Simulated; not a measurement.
A set of 12 reactions (ligand exchange), with CCSD(T)/CBS values in kJ/mol:

```csv
reaction,ΔE
`O[SiH](F)S` + H₂S → `O[SiH](S)S` + H–F,86.6
`C[SiH2]C#N` + `CCS` → `CCS[SiH2]C` + `C#N`,-13.9
`[AlH2][SiH]([SiH3])[SiH3]` + CH₃OH → `CO[SiH3]` + `[AlH2][SiH2][SiH3]`,-68.1
`C#C[SiH](Cl)Cl` + H–F → `F[SiH](Cl)Cl` + `C#C`,-104.3
`[GeH3][Se][GeH3]` + `C[SeH]` → `C[Se][GeH3]` + `[GeH3][SeH]`,6.7
`[SiH3][BH][GeH2][Cl]` + HCl → `[SiH3]BCl` + `[Cl][GeH3]`,-92.6
`C[SiH2][AlH][O][SiH3]` + `[SH][Ti]([Cl])([Cl])[Cl]` → `C[SiH2][S][Ti]([Cl])([Cl])[Cl]` + `[AlH2][O][SiH3]`,-84.9
`C[SiH2]S[SiH2][GaH2]` + `BO` → `B[O][GaH2]` + `C[SiH2]S[SiH3]`,-38.6
`C[NH][GeH3]` + `BNC=C` → `B[N]([GeH3])C=C` + CH₃NH₂,-2.7
`[SiH3][BH][GeH2][Cl]` + H–F → `FB[SiH3]` + `[Cl][GeH3]`,-127.9
`C#[C][AlH][CH3]` + `[NH2][AlH2]` → `[CH3][AlH][NH][AlH2]` + `C#C`,-34.1
`C[SiH2][AlH][O][SiH3]` + `C=CCN` → `C=CCN[SiH3]` + `C[SiH2][AlH][OH]`,56.6
```

Gas-phase electronic energies from the program, PBE0-D4/def2-TZVP geometries. CCSD(T)/CBS is the MP2 limit (def2-TZVPP, def2-QZVPP) plus CCSD(T) − MP2 in def2-TZVPP, frozen cores. This one scheme is used for every species. DFT in def2-TZVPP. B3LYP here is the variant with VWN-RPA as its local correlation; programs differ in this. For Ga, Ge, Se, Ti outer-core shells are correlated without core-valence functions, which leaves a few kJ/mol of doubt a bond. Scalar relativity is left out up to krypton. Each species was taken in one conformer, which may not be the lowest.

(1) Give the mean, mean absolute and largest difference (level minus CCSD(T)/CBS, kJ/mol) for: PBE-D4, r2SCAN-D4, B3LYP-D4, ωB97M-V, B2PLYP, PBE, r2SCAN, HF/def2-TZVPP, MP2/def2-TZVPP, CCSD/def2-TZVPP, CCSD(T)/def2-TZVPP, HF/def2-QZVPP, HF/CBS(def2), MP2/CBS(def2). (An estimate is asked.)

The largest T1 diagnostic in the set is 0.026, for `[SH][Ti]([Cl])([Cl])[Cl]` (customary mark 0.02).

CCSD(T)/CBS is a level of theory with its own doubt, and the functionals carry their triple-zeta basis error, so these figures describe this set and don't rank the functionals.

Answers

(1) The calculation gave: 
| level | mean | mean absolute | largest |
| --- | --- | --- | --- |
| PBE-D4 | 3.6 | 8.3 | 21.3 |
| r2SCAN-D4 | 0.0 | 4.4 | -11.0 |
| B3LYP-D4 | -0.7 | 4.0 | -13.3 |
| ωB97M-V | -2.3 | 4.5 | -14.8 |
| B2PLYP | -2.4 | 8.0 | -18.3 |
| PBE | 3.6 | 8.6 | 25.8 |
| r2SCAN | -0.1 | 5.4 | -12.7 |
| HF/def2-TZVPP | -4.3 | 18.9 | -43.2 |
| MP2/def2-TZVPP | -3.5 | 4.4 | -13.1 |
| CCSD/def2-TZVPP | -0.1 | 4.8 | -10.6 |
| CCSD(T)/def2-TZVPP | -0.2 | 2.5 | -6.0 |
| HF/def2-QZVPP | -4.7 | 19.9 | -45.3 |
| HF/CBS(def2) | -4.8 | 20.0 | -45.6 |
| MP2/CBS(def2) | -3.2 | 4.4 | -17.9 |

Wall-clock times of runs on species here (2 to 15 atoms): PBE-D4/def2-TZVPP single point (42 runs), 0.2 to 13 s each on 2 to 4 threads, plus one NVIDIA H100 GPU for 4 of the runs; r2SCAN-D4/def2-TZVPP single point (42 runs), 0.45 to 15 s each on 2 to 4 threads, plus one NVIDIA H100 GPU for 4 of the runs; PBE0-D4/def2-TZVP relaxation (42 runs), 0.6 s to 8.1 min each on 2 to 4 threads, plus one NVIDIA H100 GPU for 4 of the runs; PBE0-D4/def2-TZVP vibrational analysis (38 runs), 1.2 s to 6.1 min each on 2 to 4 threads, plus one NVIDIA H100 GPU for 2 of the runs. They ran on various AMD EPYC, Arm Neoverse and Intel Xeon processors (where recorded). Some hosts and some GPUs were shared, so the times are rough. The program was a development build.
